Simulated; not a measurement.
Am II, configuration [Rn] 5f7 7s1. Method: scalar-relativistic Kohn-Sham, PBE, spin-polarised, spherical densities, finite nucleus; open shells are filled with parallel spins first (spin-orbit coupling, left out, can overturn this in heavy ions); Fermi nuclear charge, rms radius 5.9048 fm; computed with a radial shooting solver on a logarithmic mesh with Libxc functionals.

Normalised radial functions P(r) = r R(r), r in bohr:

r,6p down,7s up,5f down
0.0009955,0.0023,0.0251,0.0000
0.001168,0.0030,0.0276,0.0000
0.001371,0.0039,0.0302,0.0000
0.001609,0.0050,0.0329,0.0000
0.001888,0.0064,0.0356,0.0000
0.002216,0.0083,0.0383,0.0000
0.0026,0.0106,0.0409,0.0000
0.003051,0.0136,0.0432,0.0000
0.003552,0.0172,0.0449,0.0000
0.004168,0.0218,0.0461,0.0000
0.004891,0.0277,0.0464,0.0000
0.00574,0.0349,0.0455,0.0000
0.006736,0.0438,0.0430,0.0000
0.007905,0.0545,0.0385,0.0001
0.009276,0.0671,0.0319,0.0001
0.01089,0.0817,0.0228,0.0002
0.01267,0.0971,0.0117,0.0003
0.01487,0.1143,-0.0023,0.0006
0.01745,0.1316,-0.0182,0.0011
0.02048,0.1471,-0.0348,0.0018
0.02403,0.1582,-0.0504,0.0032
0.0282,0.1617,-0.0627,0.0054
0.0331,0.1536,-0.0688,0.0090
0.03884,0.1300,-0.0658,0.0150
0.04522,0.0908,-0.0525,0.0237
0.05306,0.0315,-0.0268,0.0378
0.06227,-0.0421,0.0086,0.0586
0.07307,-0.1202,0.0477,0.0886
0.08575,-0.1866,0.0809,0.1296
0.1006,-0.2209,0.0967,0.1827
0.1181,-0.2038,0.0849,0.2469
0.1386,-0.1256,0.0424,0.3177
0.1613,-0.0025,-0.0191,0.3827
0.1893,0.1482,-0.0867,0.4355
0.2222,0.2705,-0.1296,0.4554
0.2607,0.3100,-0.1232,0.4249
0.306,0.2324,-0.0599,0.3310
0.3591,0.0458,0.0422,0.1714
0.4214,-0.1921,0.1418,-0.0430
0.4945,-0.3901,0.1906,-0.2873
0.5756,-0.4599,0.1604,-0.5158
0.6755,-0.3619,0.0497,-0.7171
0.7927,-0.1042,-0.1036,-0.8496
0.9303,0.2380,-0.2384,-0.9014
1.092,0.5650,-0.2980,-0.8800
1.281,0.7947,-0.2535,-0.8049
1.503,0.8864,-0.1116,-0.6982
1.764,0.8438,0.0916,-0.5784
2.054,0.7130,0.2951,-0.4654
2.41,0.5312,0.4742,-0.3569
2.828,0.3524,0.5838,-0.2649
3.319,0.2075,0.6096,-0.1901
3.895,0.1067,0.5564,-0.1304
4.571,0.0467,0.4472,-0.0838
5.364,0.0171,0.3170,-0.0500
6.295,0.0051,0.1966,-0.0275
7.328,0.0013,0.1081,-0.0144
8.6,0.0002,0.0481,-0.0065
10.09,0.0000,0.0174,-0.0026
11.84,0.0000,0.0050,-0.0009

6p down: eigenvalue -27.168 eV, 4 radial nodes at r = 0.0570, 0.162, 0.371, 0.834 bohr, <r> = 1.76 bohr, 90 % of the charge inside 2.56 bohr. 7s up: eigenvalue -9.463 eV, 6 radial nodes at r = 0.0145, 0.0601, 0.154, 0.337, 0.713, 1.65 bohr, <r> = 3.67 bohr, 90 % of the charge inside 5.30 bohr. 5f down (empty): eigenvalue -6.216 eV, 1 radial node at r = 0.409 bohr, <r> = 1.40 bohr, 90 % of the charge inside 2.36 bohr.

Cost: the run behind this took 0.33 s (wall time) on one thread (processor not recorded).
